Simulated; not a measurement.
Ionisation of neutral francium, [Rn] 7s1, to [Rn] as the strength of local exchange is varied. Calculated with a radial shooting solver on a logarithmic mesh with Libxc functionals: Dirac Kohn-Sham, Slater X-alpha exchange (alpha = 2/3 is LDA exchange), no correlation, spin-unpolarised, spherical densities, finite nucleus; Fermi nuclear charge, rms radius 5.6951 fm.

alpha  E(Fr) (hartree)  exchange (hartree)  IE (eV)  -e of the level emptied (eV)  <r> of it (bohr)
0.606      -24259.2937           -372.9464    3.296                 1.497 (7s1/2)             5.869
0.667      -24296.8638           -411.1276    3.496                 1.675 (7s1/2)             5.699
0.781      -24367.2338           -482.7961    3.887                 2.028 (7s1/2)             5.413
0.841      -24404.3527           -520.6803    4.101                 2.225 (7s1/2)             5.277
0.963      -24480.0024           -598.0599    4.552                 2.648 (7s1/2)             5.026

NIST Atomic Spectra Database: 4.073 eV (measured). The Delta-SCF value meets it near alpha = 0.83. Spin polarisation and multiplet splitting are left out, so open shells lie too high by an amount that depends on their filling.

Beside tabulated values, note that spin-unpolarised runs miss the spin-polarisation part of the exchange energy of open shells.

Run times: 10 timed runs behind this took 0.15 to 0.17 s of wall time each (median 0.15 s), on one thread (processor not recorded).
